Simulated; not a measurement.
A set of 12 reactions (ligand exchange), with CCSD(T)/CBS values in kJ/mol:

```tsv
reaction	ΔE
`CB[SiH](F)F` + `O[SiH2]O` → `O[SiH2]O[SiH](F)F` + `BC`	-165.3
`[F][Mg][Cl]` + CH₃SH → `C[S][Mg][Cl]` + H–F	60.1
`CO[SiH2][CH](F)[InH2]` + HBr → `[Br][InH2]` + `CO[SiH2]CF`	-139.8
`O[Si@@H](F)N[Si@@H](O)F` + `C[SeH]` → `C[Se][SiH](O)F` + `N[SiH](O)F`	17.8
`[SiH3][NH][GeH3]` + `C=C(N)Br` → `C=C(Br)N[SiH3]` + `[NH2][GeH3]`	4.3
`[BH2][Al]1[SiH2][S]1` + `[F][Al]([F])[SH]` → `B[S][Al]([F])[F]` + `[AlH]1[SiH2][S]1`	-112.3
`CC[SiH2]C` + H₂Te → `CC[SiH2][TeH]` + CH₄	-76.1
`C[O][In]([F])[Cl]` + `[SiH3]N[SiH3]` → `[F][In]([Cl])[N]([SiH3])[SiH3]` + CH₃OH	-15.9
`[CH3][Mg][NH2]` + `CNC` → `C[N](C)[Mg][NH2]` + CH₄	-61.9
`[OH][GeH2][GeH3]` + H–F → `[OH][GeH2][F]` + GeH₄	-45.2
`BOB` + `C=C[NH][GeH3]` → `B[N]([GeH3])C=C` + `BO`	-41.8
`[CH3][GaH][SiH2]S` + `NCF` → `[CH3][GaH][NH]CF` + `[SiH3]S`	-42.0
```

Calculated with an electronic-structure code (gas phase, PBE0-D4/def2-TZVP geometries, no zero-point term in ΔE). CCSD(T)/CBS is the MP2 limit (def2-TZVPP, def2-QZVPP) plus CCSD(T) − MP2 in def2-TZVPP, frozen cores. This one scheme is used for every species. Functionals use def2-TZVPP. def2 core potentials past Kr. For Br, Ga, Ge, In, Mg, Se, Te outer-core shells are correlated without core-valence functions, which leaves a few kJ/mol of doubt a bond. Scalar relativity is left out up to krypton. Each species was taken in one conformer, which may not be the lowest. Close contacts that the SMILES don't draw, and that count in the energies: In···O 2.47 Å in `CO[SiH2][CH](F)[InH2]`; H···Al 1.92 Å in `B[S][Al]([F])[F]`; S···Ga 2.84 Å in `[CH3][GaH][SiH2]S`.

Give the mean, mean absolute and largest difference (level minus CCSD(T)/CBS, kJ/mol) for: PBE-D4, r2SCAN-D4, ωB97M-V, r2SCAN, PBE0, HF/def2-TZVPP, MP2/def2-TZVPP, SCS-MP2/def2-TZVPP, CCSD(T)/def2-TZVPP, MP2/def2-QZVPP, SCS-MP2/def2-QZVPP, HF/CBS(def2), MP2/CBS(def2), CCSD/CBS(def2). (Estimate.)

Computed: 
```json
{"level": "PBE-D4", "mean": "4.8", "mean absolute": "7.6", "largest": "26.6"}
{"level": "r2SCAN-D4", "mean": "1.3", "mean absolute": "5.1", "largest": "12.3"}
{"level": "ωB97M-V", "mean": "1.6", "mean absolute": "4.4", "largest": "-9.8"}
{"level": "r2SCAN", "mean": "1.5", "mean absolute": "5.7", "largest": "13.1"}
{"level": "PBE0", "mean": "3.4", "mean absolute": "7.1", "largest": "16.7"}
{"level": "HF/def2-TZVPP", "mean": "-1.5", "mean absolute": "20.9", "largest": "-53.7"}
{"level": "MP2/def2-TZVPP", "mean": "-3.1", "mean absolute": "3.2", "largest": "-6.9"}
{"level": "SCS-MP2/def2-TZVPP", "mean": "-2.0", "mean absolute": "5.5", "largest": "-13.7"}
{"level": "CCSD(T)/def2-TZVPP", "mean": "0.7", "mean absolute": "2.3", "largest": "7.6"}
{"level": "MP2/def2-QZVPP", "mean": "-3.5", "mean absolute": "3.8", "largest": "-8.7"}
{"level": "SCS-MP2/def2-QZVPP", "mean": "-2.4", "mean absolute": "5.1", "largest": "-12.1"}
{"level": "HF/CBS(def2)", "mean": "-1.4", "mean absolute": "22.2", "largest": "-53.2"}
{"level": "MP2/CBS(def2)", "mean": "-3.8", "mean absolute": "3.9", "largest": "-9.8"}
{"level": "CCSD/CBS(def2)", "mean": "0.4", "mean absolute": "3.1", "largest": "-6.8"}
```

The largest T1 diagnostic in the set is 0.016, for `C[O][In]([F])[Cl]` (customary mark 0.02).

CCSD(T)/CBS is a level of theory with its own doubt, and the functionals carry their triple-zeta basis error, so these figures describe this set and don't rank the functionals.

Wall times of runs on species here (2 to 14 atoms): PBE-D4/def2-TZVPP single point (46 runs), 0.2 to 9.5 s each on 2 to 4 threads, plus one NVIDIA H100 GPU for 4 of the runs; r2SCAN-D4/def2-TZVPP single point (46 runs), 0.5 to 9 s each on 2 to 4 threads, plus one NVIDIA H100 GPU for 4 of the runs; wB97M-V/def2-TZVPP single point (46 runs), 0.55 to 24 s each on 2 to 4 threads, plus one NVIDIA H100 GPU for 4 of the runs; CCSD(T)/def2-QZVPP single point (15 runs), 0.75 to 87 s each on 2 to 4 threads, plus one NVIDIA H100 GPU for 4 of the runs; CCSD(T)/def2-TZVPP single point (46 runs), 0.25 s to 6.5 min each on 2 to 4 threads, plus one NVIDIA H100 GPU for 7 of the runs; PBE0-D4/def2-TZVP vibrational analysis (36 runs), 1.2 s to 2.8 min each on 2 to 4 threads, plus one NVIDIA H100 GPU for 2 of the runs. They ran on various AMD EPYC, Arm Neoverse and Intel Xeon processors (where recorded). Some hosts and some GPUs were shared with other jobs. The program was a development build.
